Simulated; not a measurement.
The gradient vanishes at this geometry of SiH5 (point group D3h).

```xyz
6

Si     0.0000     0.0000     0.0000
H      0.0000     0.0000     1.6719
H      0.0000     0.0000    -1.6719
H      1.4982     0.0000     0.0000
H     -0.7491     1.2974     0.0000
H     -0.7491    -1.2974     0.0000
```
Charge 0, spin multiplicity 2.

**Question.** Minimum or saddle, according to Hartree-Fock/6-31G, unrestricted as run?

**Answer.** First-order saddle, 1325i cm⁻¹. Vibrational wavenumbers (cm⁻¹): 1325i, 466, 466, 869, 869, 1019, 1019, 1245, 1288, 2172, 2215, 2215. The lowest imaginary mode moves mainly H2, H3, H4, H5, H6. Stepping along it and relaxing lowers the energy by 30.0 kcal/mol: it ends as separated H4Si + H (closest contact H3···H4 4.1 Å), SMILES [H].[SiH4], and the point group is then C3v (shallow minimum of a very loose contact (lowest mode 29 cm⁻¹)). At the final point <S²> = 0.75. At the end point: Which piece holds the spin is not read from the run. At the end point: Distances between the pieces and their soft modes are only loosely converged.
